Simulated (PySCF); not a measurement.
# Rn⁺ (radon, charge +1) across methods

[Xe] 4f14 5d10 6s1 6p6, 2S determinant (an excited configuration). Computed with PySCF 2.14 in aug-cc-pV5Z-PP with ECP60MDF (8s8p6d4f3g2h, 139 functions), with scalar relativity through the core potential.

```json
{"method": "LDA", "E (hartree)": "-287.3874", "mean ε 6s α (eV)": "-32.250", "mean ε 6p α (eV)": "-17.121", "mean ε 6p β (eV)": "-16.602", "Σ⟨r²⟩ (bohr²)": "59.78", "⟨S²⟩": "0.751"}
{"method": "UHF", "E (hartree)": "-286.51634", "mean ε 6s α (eV)": "-40.428", "mean ε 6p α (eV)": "-21.651", "mean ε 6p β (eV)": "-18.865", "Σ⟨r²⟩ (bohr²)": "60.84", "⟨S²⟩": "0.766"}
{"method": "PBE0", "E (hartree)": "-287.7136", "mean ε 6s α (eV)": "-34.362", "mean ε 6p α (eV)": "-18.378", "mean ε 6p β (eV)": "-17.303", "Σ⟨r²⟩ (bohr²)": "59.84", "⟨S²⟩": "0.753"}
{"method": "BP86", "E (hartree)": "-287.8908", "mean ε 6s α (eV)": "-32.087", "mean ε 6p α (eV)": "-17.077", "mean ε 6p β (eV)": "-16.510", "Σ⟨r²⟩ (bohr²)": "59.70", "⟨S²⟩": "0.751"}
{"method": "PBE", "E (hartree)": "-287.7436", "mean ε 6s α (eV)": "-31.976", "mean ε 6p α (eV)": "-16.976", "mean ε 6p β (eV)": "-16.375", "Σ⟨r²⟩ (bohr²)": "59.81", "⟨S²⟩": "0.751"}
{"method": "M06", "E (hartree)": "-287.7138", "mean ε 6s α (eV)": "-33.676", "mean ε 6p α (eV)": "-17.853", "mean ε 6p β (eV)": "-16.802", "Σ⟨r²⟩ (bohr²)": "60.29", "⟨S²⟩": "0.752"}
{"method": "BLYP", "E (hartree)": "-287.6967", "mean ε 6s α (eV)": "-31.751", "mean ε 6p α (eV)": "-16.759", "mean ε 6p β (eV)": "-16.214", "Σ⟨r²⟩ (bohr²)": "60.03", "⟨S²⟩": "0.751"}
{"method": "r2SCAN", "E (hartree)": "-287.8346", "mean ε 6s α (eV)": "-32.914", "mean ε 6p α (eV)": "-17.455", "mean ε 6p β (eV)": "-16.578", "Σ⟨r²⟩ (bohr²)": "59.75", "⟨S²⟩": "0.754"}
```

Energies and moments cover only the electrons outside the core potential. Spin-orbit coupling, which splits the p, d and f shells strongly at this Z, is absent.
